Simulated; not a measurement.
Reactions of FGeH₅OSSi, SMILES `O[SiH](F)[S][GeH3]`.

Isolated molecules relaxed with PBE0-D4/def2-TZVP; ΔE leaves out vibrations. CBS: MP2 limit from def2 TZ/QZ plus the TZ coupled-cluster correction, frozen cores. For Ge outer-core shells are correlated without core-valence functions, which leaves a few kJ/mol of doubt a bond. Scalar relativity is left out up to krypton. One conformer a species, not always the lowest.

(1) Order these by ΔE at CCSD(T)/CBS, lowest first. (An estimate is asked.)
A. `O[SiH](F)[S][GeH3]` + `O[SiH2]F` → `O[SiH](F)O[SiH2]F` + `[SH][GeH3]`
B. `O[SiH](F)[S][GeH3]` + `BN[SiH3]` → `O[SiH](F)N[SiH3]` + `B[S][GeH3]`
C. `O[SiH](F)[S][GeH3]` + `O[SiH2][SiH](O)Cl` → `O[Si@H](Cl)[Si@@H](O)F` + `O[SiH2][S][GeH3]`
D. `O[SiH](F)[S][GeH3]` + `BBO` → `OB[SiH](O)F` + `B[S][GeH3]`
E. `O[SiH](F)[S][GeH3]` + `CO[SiH2][SiH3]` → `CO[SiH](O)F` + `[SiH3][SiH2][S][GeH3]`

Largest T1 diagnostic: 0.014, for `B[S][GeH3]`.

Answers

(1) A (-63.5 kJ/mol), E (-32.0 kJ/mol), D (-16.7 kJ/mol), C (+4.5 kJ/mol), B (+32.1 kJ/mol).

Wall times of runs on species here: PBE0-D4/def2-TZVP vibrational analysis (11 runs), 32 s to 3.6 min each. They ran on 2 to 4 threads of various AMD EPYC, Arm Neoverse and Intel Xeon processors (where recorded). Some shared hosts; development build.
